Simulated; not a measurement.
Input (B3LYP-D3(BJ)/def2-TZVP):

Input:
```yaml
crystal:
  periodic: [false, false, false]
  atoms:
    - {symbol: Mg, position_ang: [-0.82865417, -0.64912844, -0.65147677]}
    - {symbol: Br, position_ang: [0.79155859, 0.60004001, 0.66196004]}
basis:
  gaussian:
    orbitals: def2-TZVP
hamiltonian:
  xc: b3lyp
  dispersion: d3bj
magnetization: {spin_polarized: true, initial_magnetization: 1}
relax: {f_tol: 0.002, max_steps: 150}
```

Output:

```
Functional definition: B3LYP
integrals: 0.02 GiB planned
642 factors; integrals over basis functions are off by at most 2.4e-4 eV
mean field: 0.37 GiB planned
mean field evaluation 1: about -75492.3235 eV, gradient 1.1e1 eV
mean field evaluation 2: about -75491.3164 eV, gradient 1.8e1 eV
mean field evaluation 4: about -75493.3740 eV, gradient 2.8e-1 eV
mean field evaluation 8: about -75493.3840 eV, gradient 3.7e-2 eV
mean field evaluation 16: about -75493.3840 eV, gradient 1.2e-5 eV
mean field -75493.38401653 eV, -2774.3306913538 hartree, gradient 1.2e-5 eV, S^2 0.750810; 0 other end points of the search recorded, 0 dependent functions left out
the calculation of the forces begins
reference -75493.38420126 eV, -2774.3306981426 hartree; 24, 23 occupied and 56, 57 virtual orbitals, 642 factors
relax step   1: F+E_penalty+E_count = -75493.47603656 eV  Δ(F+E_penalty+E_count) = +0.000e0 eV  max|allowed force component| = 2.525e-1 eV/Å  Δτ_max = 0.0000 Å  (28 SCF iters, accepted)
these checks for a lower state are left out or cut short: starts, cluster_reference, orbital_swaps, neighbouring_geometries, increment
integrals: 0.02 GiB planned
642 factors; integrals over basis functions are off by at most 2.2e-4 eV
mean field: 0.38 GiB planned
mean field -75493.39332852 eV, -2774.3310335631 hartree, gradient 2.6e-5 eV, S^2 0.750738; 0 other end points of the search recorded, 0 dependent functions left out
the calculation of the forces begins
reference -75493.39351276 eV, -2774.3310403337 hartree; 24, 23 occupied and 56, 57 virtual orbitals, 642 factors
relax step   2: F+E_penalty+E_count = -75493.48556701 eV  Δ(F+E_penalty+E_count) = -9.530e-3 eV  max|allowed force component| = 9.392e-3 eV/Å  Δτ_max = 0.0236 Å  (30 SCF iters, accepted)
these checks for a lower state are left out or cut short: starts, cluster_reference, orbital_swaps, neighbouring_geometries, increment
integrals: 0.02 GiB planned
642 factors; integrals over basis functions are off by at most 2.2e-4 eV
mean field: 0.37 GiB planned
mean field -75493.39333284 eV, -2774.3310337219 hartree, gradient 4.4e-5 eV, S^2 0.750736; 0 other end points of the search recorded, 0 dependent functions left out
the calculation of the forces begins
reference -75493.39351706 eV, -2774.3310404919 hartree; 24, 23 occupied and 56, 57 virtual orbitals, 642 factors
relax step   3: F+E_penalty+E_count = -75493.48557867 eV  Δ(F+E_penalty+E_count) = -1.166e-5 eV  max|allowed force component| = 4.274e-5 eV/Å  Δτ_max = 0.0008 Å  (21 SCF iters, accepted)
integrals: 0.02 GiB planned
642 factors; integrals over basis functions are off by at most 2.2e-4 eV
mean field: 0.37 GiB planned
mean field evaluation 32: about -75493.3933 eV, gradient 4.4e-5 eV
mean field -75493.39333284 eV, -2774.3310337219 hartree, gradient 4.4e-5 eV, S^2 0.750736; 1 other end points of the search recorded, 0 dependent functions left out
the calculation of the forces begins
reference -75493.39351706 eV, -2774.3310404919 hartree; 24, 23 occupied and 56, 57 virtual orbitals, 642 factors
Total energy: -75493.48576289 eV, -2774.3344304636 hartree
Atom 0 at    -0.812403    -0.636599    -0.638303 Å, force    -0.000043    -0.000033    -0.000035 eV/Å
Atom 1 at     0.775307     0.587510     0.648786 Å, force     0.000043     0.000033     0.000035 eV/Å
Dipole moment:    -0.485543    -0.374349    -0.393609 e Å
```
